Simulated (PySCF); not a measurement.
C4H10BN, SMILES B(/N=C/C)(C)C. Atoms are numbered in the order given.

```xyz
16

C      2.6510    -0.4778     0.0000
C      1.5637     0.5638     0.0000
N      0.3379     0.3209     0.0000
B     -1.0065     0.0418     0.0000
C     -1.7799    -0.1178     1.3812
C     -1.7799    -0.1178    -1.3812
H      3.2980    -0.3527     0.8853
H      2.2255    -1.4908     0.0000
H      3.2980    -0.3527    -0.8853
H      1.9157     1.6165     0.0000
H     -2.6060     0.6131     1.4380
H     -1.1429     0.0136     2.2690
H     -2.2507    -1.1153     1.4385
H     -2.6060     0.6131    -1.4380
H     -2.2507    -1.1153    -1.4385
H     -1.1429     0.0136    -2.2690
```

Coordinates come from a B3LYP-D3(BJ)/def2-SVP optimisation. The structure was generated by enumeration; whether it is a known compound was not checked. One conformer was computed; it need not be the lowest.

Two levels are set side by side: PBE/pcSseg-1 (PySCF) and HF/pcSseg-1 (PySCF). GIAO shifts against BF3 (¹¹B), NH3 (¹⁵N), TMS (¹H), TMS (¹³C) at the same level; non-relativistic, no solvent, atoms listed together averaged. Differences are taken from unrounded values.

```
quantity                   HF    PBE  PBE minus HF
----------------------  -----  -----  ------------
δ(¹³C) of C1 (ppm)       29.8   30.9           1.1
δ(¹³C) of C2 (ppm)      147.8  144.3          -3.5
δ(¹⁵N) of N3 (ppm)      416.5  400.0         -16.5
δ(¹¹B) of B4 (ppm)       23.2   14.9          -8.4
δ(¹³C) of C5, C6 (ppm)    7.5    7.3          -0.2
δ(¹H) of H10 (ppm)       7.75   7.88          0.14
```

Rough cost on one machine, each run with all the roots and properties that it gave: HF against PBE within a factor of 2.
